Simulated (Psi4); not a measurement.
Input for Psi4:
```
memory 2 GB

molecule {
0 3
  F    -0.88748391    1.44310378    0.28411590
  S     0.00000000   -0.00000000   -0.00000000
  F    -1.00741767   -0.35465509   -1.34544694
  F     1.00741767    0.35465509    1.34544694
  F     0.88748391   -1.44310378   -0.28411590
}

set basis def2-svp
set reference uks

energy('tpss')
print_variables()
```

Estimate the number of basis functions that Psi4 with TPSS/def2-SVP returns for this input.

74

What total energy does TPSS/def2-SVP give?

-797.0001 Eh

Give the nuclear repulsion energy, which depends on the geometry alone.

272.9657 Eh

What is the computed <S^2> (TPSS/def2-SVP)?

2.003

Estimate the dipole moment that TPSS/def2-SVP returns for this input.

0.00 D

These values belong to a square-planar triplet of SF4, not to its ground state, which is a see-saw-shaped singlet with a nonzero dipole moment. The SCF solution isn't shown to be the lowest triplet either.
